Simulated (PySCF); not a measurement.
Isomers of C4H3F3N2S.

All values: PBE0/pcSseg-1 (PySCF) at GFN2-xTB geometries, gas phase, one conformer each.

Task: Rank by dipole moment, lowest first.
A. `CC1=C(C(F)(F)F)N=NS1`
B. `NC1=NC(C(F)(F)F)=CS1`
C. `Cc1nnsc1C(F)(F)F`

Result: C (1.18 D), A (4.46 D), B (4.81 D).

All values together:

| SMILES | μ (D) | HOMO (eV) | LUMO (eV) | lowest IAO charge (e) | highest IAO charge (e) | lowest Hirshfeld charge (e) | highest Hirshfeld charge (e) |
| --- | --- | --- | --- | --- | --- | --- | --- |
| Cc1nnsc1C(F)(F)F | 1.18 | -7.96 | -2.26 | -0.439 (C) | +0.806 (C) | -0.113 (C) | +0.255 (C) |
| Cc1snnc1C(F)(F)F | 4.46 | -7.91 | -2.04 | -0.434 (C) | +0.807 (C) | -0.116 (C/N) | +0.261 (C) |
| Cc1nnc(C(F)(F)F)s1 | 4.36 | -8.14 | -2.00 | -0.441 (C) | +0.808 (C) | -0.121 (N) | +0.254 (C) |
| Nc1nc(C(F)(F)F)cs1 | 4.81 | -6.69 | -0.74 | -0.491 (N) | +0.809 (C) | -0.213 (N) | +0.255 (C) |

Run times: 4 timed runs behind this (PBE0/pcSseg-1 NMR shielding; inputs of 13 atoms) took 28 to 80 s of wall time each, on one thread of Arm Neoverse V1 or Arm Neoverse V2 (where recorded). Some hosts were shared, so the times are rough.
